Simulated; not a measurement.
Au4+, configuration [Kr] 4d10 4f14 5s2 5p5.75 5d7 6s0.25 (fractional occupations, a model configuration). Calculated with a radial shooting solver on a logarithmic mesh with Libxc functionals: scalar-relativistic Kohn-Sham, LDA (Slater exchange, Perdew-Zunger correlation), spin-polarised, spherical densities, finite nucleus; open shells are filled with parallel spins first (spin-orbit coupling, left out, can overturn this in heavy ions); Fermi nuclear charge, rms radius 5.4371 fm.

Normalised radial functions P(r) = r R(r), r in bohr:

```
   r/bohr * 4f up, o 4f down, + 5p up (the largest magnitude, 1.45, reaches the edge; | marks zero, & curves that meet)
0.0009833                             &
 0.001322                             &
 0.001777                             &
  0.00239                             &
 0.003187                             &
 0.004285                             &
 0.005761                             &+
 0.007746                             &+
  0.01041                             & +
  0.01389                             &  +
  0.01867                             &   +
  0.02511                             &    +
  0.03376                             &     +
  0.04538                             &    +
  0.06053                             |& +
  0.08138                           + |  &
   0.1094                      +      |     &
   0.1471                     +       |          &
   0.1962                           + |                &
   0.2638                             |      +               *o
   0.3546                             |           +              &
   0.4768                             |   +                    &
   0.6411                  +          |                  &
    0.855        +                    |           &
     1.15          +                  |    &
    1.546                  +          | &
    2.078                         +   &
    2.794                            +&
    3.726                             &
     5.01                             &
    6.735                             &
```

4f up: eigenvalue -136.53 eV, 0 radial nodes, <r> = 0.498 bohr, 90 % of the charge inside 0.800 bohr. 4f down: eigenvalue -136.01 eV, 0 radial nodes, <r> = 0.497 bohr, 90 % of the charge inside 0.797 bohr. 5p up: eigenvalue -113.87 eV, 3 radial nodes at r = 0.0727, 0.210, 0.515 bohr, <r> = 1.05 bohr, 90 % of the charge inside 1.52 bohr.

Time and hardware: the run behind this needed 0.35 s of wall time on one thread (processor not recorded).
